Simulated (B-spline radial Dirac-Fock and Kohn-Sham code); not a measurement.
# Ionisation of each subshell: Pa³⁷⁺

System: the Pa³⁷⁺ ion, [Kr] 4d10 4f8; nuclear rms radius 5.6995 fm (A = 231).

Calculated with a radial B-spline solver, using relaxed Dirac-Fock hole states (ΔSCF) with Breit and QED corrections and a finite nucleus. No correlation. Energies are counted from the vacuum level.

All terms are in eV, carry their sign (relaxation lowers the binding energy) and add up to the binding energy; ⟨r⟩ is the mean radius of the orbital in the initial state.

```
subshell  −ε (Koopmans)  relaxation    Gaunt  retardation  self-energy  vacuum polarisation  binding energy  ⟨r⟩ (bohr)
       K       114782.4      -80.97  -511.03        49.19      -326.62                80.30        113993.2       0.014
      L1        22638.8      -40.34   -62.48         4.87       -53.04                12.54         22500.4       0.057
      L2        21845.6      -45.90  -105.18        10.23        -4.40                 1.41         21701.8       0.047
      L3        18214.1      -40.23   -67.43        15.89        -4.89                -0.37         18117.1       0.057
      M1         6767.6      -15.95   -12.96         1.04       -12.59                 2.95          6730.0       0.149
      M2         6409.7      -17.29   -21.48         1.76        -1.40                 0.37          6371.6       0.140
      M3         5560.4      -14.73   -13.52         3.31        -1.35                -0.11          5534.0       0.158
      M4         4997.5      -17.76    -9.93         0.98         0.74                -0.12          4971.4       0.136
      M5         4825.4      -16.87    -7.15         1.07         0.30                -0.11          4802.6       0.142
      N1         2656.8       -3.22    -3.68         0.34        -3.61                 0.85          2647.5       0.317
      N2         2494.1       -3.38    -5.88         0.52        -0.39                 0.11          2485.1       0.314
      N3         2252.8       -2.63    -3.60         0.95        -0.38                -0.03               ?       0.344
      N4         1992.2       -2.93    -2.39         0.27         0.19                -0.03          1987.3       0.336
      N5         1945.5       -2.67    -1.65         0.30         0.07                -0.03          1941.5       0.345
    N6,7         1618.4       -3.25    -0.40         0.05         0.14                -0.02          1614.9       0.326
```

Problem. Which binding energy belongs in the row of N3?

Solution. 2247.1 eV, the sum of the terms in that row (to rounding).

For the deepest level, K (1s), the Breit terms make up -0.405 % of the binding energy, QED -0.216 % and orbital relaxation -0.071 %.

Going to the tabulated ground configuration of the next ion removes an electron from N6,7 (4f), computed at 1614.9 eV. NIST lists 1600 ± 80 eV as the ionisation energy of this species (theoretical), -14.91 eV from the computed value, within the stated uncertainty.
